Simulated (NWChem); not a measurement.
|  | SMILES | formula | geometry optimised at |
|---|---|---|---|
| A | C[O][Sb]([F])[F] | CH3F2OSb | PBE0/def2-SVP |
| B | [Cl][ZrH2][Cl] | ZrH2Cl2 | PBE0/def2-SVP |
| C | [Cl][TiH2][Cl] | TiH2Cl2 | PBE0/def2-SVP |
| D | [Cl][HfH2][Cl] | HfH2Cl2 | PBE0/def2-SVP |

Problem. Rank by static isotropic polarisability, lowest first, as NWChem gives it at B3LYP/def2-SVPD; def2 core potentials past Kr. Flexible species stand in one conformer each, which need not be the lowest.

Solution. A (54.8 bohr³), C (69.1 bohr³), D (72.2 bohr³), B (74.5 bohr³)
